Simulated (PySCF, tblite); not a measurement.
Isomers of C4H7NPSi2 (doublet state). Computed values, GFN2-xTB/tblite, gas phase, harmonic and unscaled. This tight-binding method is rough: wavenumbers can miss measured ones by several per cent, in bad cases by 10 to 20. Modes of hydrogen on phosphorus and silicon can be 10 to 20 % off. One conformer each. Open shells enter through the occupations alone, without spin polarisation, and single modes of such species can be off by tens of per cent.

Electronic energies: B3LYP/pcH-1 single points on the GFN2-xTB geometries (PySCF, gas phase).

| SMILES | electronic energy, lowest = 0 (kJ/mol) |
| --- | --- |
| C#CC[Si@H](C#N)[SiH]P | 27.2 |
| C#CC[Si@@H](C#N)[SiH2][PH] | 0.0 |
| C#CC[Si](C#N)[SiH2]P | 35.8 |

How do GFN2-xTB zero-point energies change the relative energies?

| SMILES | ZPE (kJ/mol) | of it from modes above 1550 cm⁻¹ | electronic (kJ/mol) | with ZPE, lowest = 0 (kJ/mol) | lowest mode (cm⁻¹) | rings |
| --- | --- | --- | --- | --- | --- | --- |
| C#CC[Si@@H](C#N)[SiH2][PH] | 227.6 | 136.6 | 0.0 | 0.0 | 22 | 0 |
| C#CC[Si@H](C#N)[SiH]P | 230.3 | 136.6 | 27.2 | 29.9 | 29 | 0 |
| C#CC[Si](C#N)[SiH2]P | 231.2 | 137.1 | 35.8 | 39.4 | 24 | 0 |

The zero-point energies span 3.6 kJ/mol, from `C#CC[Si@@H](C#N)[SiH2][PH]` to `C#CC[Si](C#N)[SiH2]P`. The order is unchanged.

And how do the electronic energies of GFN2-xTB itself compare?

`C#CC[Si@@H](C#N)[SiH2][PH]` 0.0; `C#CC[Si@H](C#N)[SiH]P` 5.4; `C#CC[Si](C#N)[SiH2]P` 12.3 kJ/mol, lowest = 0. Against the energies above, taken from the same isomer `C#CC[Si@@H](C#N)[SiH2][PH]`, the largest difference is 23.5 kJ/mol.

Wall times with 15 atoms in the input: PySCF (3 runs), 2 to 4.4 min each. They ran on one thread of various Arm Neoverse and Intel Xeon processors. The hosts were shared with other jobs.
